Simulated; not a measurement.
`C[CH2][Zn][CH3]` + `[SiH3]S` → `[CH3][Zn][S][SiH3]` + ethane  (ligand exchange at a Zn–C bond)

Program: an electronic-structure code. Geometries: PBE0-D4/def2-TZVP. ΔE: electronic, gas phase. CCSD(T)/CBS adds triple-zeta CCSD(T) − MP2 to the extrapolated MP2 energy (def2 sets, frozen cores). This one scheme is used for every species. DFT in def2-TZVPP. Scalar relativity is left out up to krypton. Each species was taken in one conformer, which may not be the lowest.

```json
{"level": "BLYP-D4", "ΔE (kJ/mol)": "-137.0"}
{"level": "r2SCAN-D4", "ΔE (kJ/mol)": "-146.9"}
{"level": "r2SCANh-D4", "ΔE (kJ/mol)": "-149.0"}
{"level": "ωB97X-V", "ΔE (kJ/mol)": "-144.0"}
{"level": "ωB97M-V", "ΔE (kJ/mol)": "-142.7"}
{"level": "CAM-B3LYP", "ΔE (kJ/mol)": "-141.1"}
{"level": "MP2/def2-TZVPP", "ΔE (kJ/mol)": "-143.1"}
{"level": "HF/CBS(def2)", "ΔE (kJ/mol)": "-165.9"}
```

(1) What does CCSD(T)/CBS give? (Estimate.)

Largest T1 diagnostic among the species: 0.013.

## Answers

(1) Computed: -146.9 kJ/mol. The listed levels differ from it by 9.9, 0.0, -2.1, 2.9, 4.2, 5.8, 3.8, -19.0 kJ/mol.

From BLYP to BHLYP (50 % exact exchange), in def2-TZVPP and without D4, ΔE moves by −15.9 kJ/mol. At CCSD(T), def2-SVP lies +6.5 kJ/mol from the extrapolated value and def2-TZVPP +5.8 kJ/mol. Leaving LDA and LC-ωPBE aside and taking each functional with its dispersion term where it has one, the values, not all of them listed here, spread over 17.2 kJ/mol, from BHLYP-D4 to BLYP-D4. LDA lies +4.4 kJ/mol from PBE without D4.

CCSD(T)/CBS has its own doubt, a few kJ/mol, so smaller differences from it don't rank the levels.

Wall times of runs on species here (6 to 12 atoms): CCSD(T)/def2-SVP single point (2 runs), 0.45 to 0.5 s each on 2 threads; PBE0-D4/def2-TZVP vibrational analysis (4 runs), 20 s to 1.7 min each on 2 to 4 threads, plus one NVIDIA H100 GPU for one of the runs. They ran on AMD EPYC 7R13 or Intel Xeon Platinum 8488C (where recorded). Some hosts and some GPUs were shared, so the times are rough. The program was a development build.
